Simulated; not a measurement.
Reactions of C2H6BBrS (`CSB(C)Br`).

Gas-phase electronic energies from the program, PBE0-D4/def2-TZVP geometries. CCSD(T)/CBS is the MP2 limit (def2-TZVPP, def2-QZVPP) plus CCSD(T) − MP2 in def2-TZVPP, frozen cores. This one scheme is used for every species. Functionals use def2-TZVPP. B3LYP here is the variant with VWN-RPA as its local correlation; programs differ in this. Triplets are unrestricted, without spin–orbit coupling. Elements past krypton have def2 core potentials. For Br, Sb outer-core shells are correlated without core-valence functions, which leaves a few kJ/mol of doubt a bond. Scalar relativity is left out up to krypton. Each species was taken in one conformer, which may not be the lowest.

| reaction | B3LYP-D4 (kJ/mol) | ωB97X-V (kJ/mol) | B2PLYP (kJ/mol) | CCSD(T)/CBS(def2) (kJ/mol) |
| --- | --- | --- | --- | --- |
| `CSB(C)Br` + H₂O → `CSB(C)O` + HBr | -37 | -37 | -36 | -26 |
| `CSB(C)Br` + `[SH][SbH2]` → `[CH3][SbH][SH]` + `CB(S)Br` | -23 | -22 | -25 | -27 |
| `CSB(C)Br` + NH₃ → `CB(N)Br` + CH₃SH | -41 | -43 | -44 | -35 |
| `CSB(C)Br` → `CCB(S)Br` | 10 | 8 | 9 | 8 |
| `CSB(C)Br` → `[CH2]` (triplet) + `CB(S)Br` | 428 | 445 | 424 | 436 |
| `CSB(C)Br` + `CF` → `CB(Br)CF` + CH₃SH | 87 | 83 | 86 | 90 |
| `CSB(C)Br` + CH₃OH → `COB(C)Br` + CH₃SH | -58 | -57 | -59 | -52 |
| `CSB(C)Br` + H₂S → `CB(S)Br` + CH₃SH | 13 | 11 | 10 | 14 |
| `CSB(C)Br` + HCl → `CB(Cl)Br` + CH₃SH | 5 | 2 | 2 | 8 |
| `CSB(C)Br` + CH₄ → `CSB(C)C` + HBr | 88 | 86 | 90 | 91 |

Largest T1 diagnostic: 0.013, for `[SH][SbH2]`.

Wall-clock times of runs on species here (2 to 14 atoms): PBE0-D4/def2-TZVPP single point (21 runs), 0.2 to 5.5 s each; MP2/def2-QZVPP single point (9 runs), 5.5 to 47 s each. They ran on 2 to 4 threads of various AMD EPYC, Arm Neoverse and Intel Xeon processors (where recorded). Some hosts were shared with other jobs. The program was a development build.
